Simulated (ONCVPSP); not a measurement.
# How hard is this potassium ONCV potential?

ONCVPSP 4.0.1 input, shortened (lines: element, Z, core and valence counts, functional; n l f; lmax; l rc ep ncon nbas qcut; lloc lpopt rc5 dvloc0; l nproj debl; icmod fcfact rcfact), PBE, non-relativistic:

```
  K 19.00    3    3        4      upf
    1    0    2.00
    2    0    2.00
    2    1    6.00
    3    0    2.00
    3    1    6.00
    4    0    1.00
    2
    0    1.80    0.00    4    8    8.10
    1    1.85    0.00    4    7    7.00
    2    1.60    0.35    4    7    7.10
    4    5    1.05   -1.00
    0    2    1.20
    1    2    0.40
    2    2    2.40
    0    0.00    0.00
```

In the p channel the program set the typed energies aside and used -0.693, 0.250 Ha.

Task: For each optimised wave give the share of its norm inside rc, the residual kinetic energy above qcut (Ha) and the cutoffs (Ha) for errors of 10, 1, 0.1 and 0.01 mHa per electron.

Result:

```csv
wave,norm inside rc,residual KE,10 mHa,1 mHa,0.1 mHa,0.01 mHa
3s,0.867,1.8e-08,13.1,18.2,22.2,25.6
4s,0.024,4.0e-09,2.7,13.0,18.5,22.7
3p,0.788,1.9e-08,8.9,12.3,15.3,17.8
p projector 2,0.091,1.5e-07,7.3,10.6,13.5,16.2
d projector 1,0.179,3.3e-04,16.9,22.5,41.9,67.8
d projector 2,0.126,6.4e-03,23.9,43.2,81.2,92.8
```

The occupied waves need 18 Ha and 22 Ha for 1 and 0.1 mHa.

Time and hardware: the ONCVPSP run behind this took 3.1 s on one thread (processor not recorded).
